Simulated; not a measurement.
Consider the ligand exchange at a B–C bond: `BCCO` + HCl → `BCl` + ethanol.

Calculated with an electronic-structure code (gas phase, PBE0-D4/def2-TZVP geometries, no zero-point term in ΔE). CBS: MP2 limit from def2 TZ/QZ plus the TZ coupled-cluster correction, frozen cores. This one scheme is used for every species. Functionals use def2-TZVPP. HSE06 is defined as in plane-wave codes. One conformer a species, not always the lowest.

`BCCO`:

Z-matrix (Å, degrees):
```
C
C 1 1.515
B 1 1.550 2 117.8
H 1 1.099 2 111.5 3 -130.0
H 1 1.107 2 108.9 3 116.3
O 2 1.413 1 113.7 3 -169.3
H 2 1.092 1 109.9 3 -51.2
H 2 1.099 1 109.9 3 66.1
H 3 1.199 1 121.5 2 13.5
H 3 1.197 1 120.0 2 -169.4
H 6 0.961 2 108.3 1 -59.4
```

HCl:

```xyz
2

Cl    0.357    0.487    0.210
H    -0.357   -0.487   -0.210
```

`BCl`:

Z-matrix (Å, degrees):
```
B
Cl 1 1.733
H 1 1.190 2 118.1
H 1 1.190 2 118.1 3 180.0
```

`CCO`:

```xyz
9

C    -0.638    0.618   -0.212
C     0.615   -0.085    0.262
O     0.413   -1.462    0.508
H    -0.456    1.688   -0.344
H    -1.447    0.490    0.510
H    -0.973    0.219   -1.175
H     0.948    0.335    1.214
H     1.431    0.066   -0.459
H     0.107   -1.870   -0.305
```

| level | ΔE (kJ/mol) |
| --- | --- |
| HSE06-D4 | -95.8 |
| PBE | -98.4 |
| CCSD(T)/def2-TZVPP | -96.8 |
| HF/def2-QZVPP | -101.2 |

**Question.** What does CCSD(T)/CBS give? (Best estimate.)

**Answer.** The calculation gave: -95.8 kJ/mol. The listed levels differ from it by 0.0, -2.6, -1.0, -5.4 kJ/mol.

Largest T1 diagnostic among the species: 0.012.

Leaving LDA and LC-ωPBE aside and taking each functional with its dispersion term where it has one, the values, not all of them listed here, spread over 5.5 kJ/mol, from B2PLYP to ωB97M-V. LDA lies +7.0 kJ/mol from PBE without D4. At CCSD(T), def2-SVP lies −13.0 kJ/mol from the extrapolated value and def2-TZVPP −1.0 kJ/mol.

CCSD(T)/CBS has its own doubt, a few kJ/mol and more with outer-core shells, so smaller differences from it don't rank the levels.

Wall-clock times of runs on species here (2 to 11 atoms): HSE06-D4/def2-TZVPP single point, 0.65 s; CCSD(T)/def2-SVP single point (4 runs), 0.1 to 2.1 s each; B97M-V/def2-TZVPP single point (4 runs), 0.7 to 5.5 s each; wB97M-V/def2-TZVPP single point (4 runs), 0.8 to 7 s each; MP2/def2-QZVPP single point (2 runs), 15 s each; PBE0-D4/def2-TZVP vibrational analysis (4 runs), 1.5 to 74 s each. They ran on 2 threads of Intel Xeon 6975P-C (where recorded). Some hosts were shared with other jobs. The program was a development build.
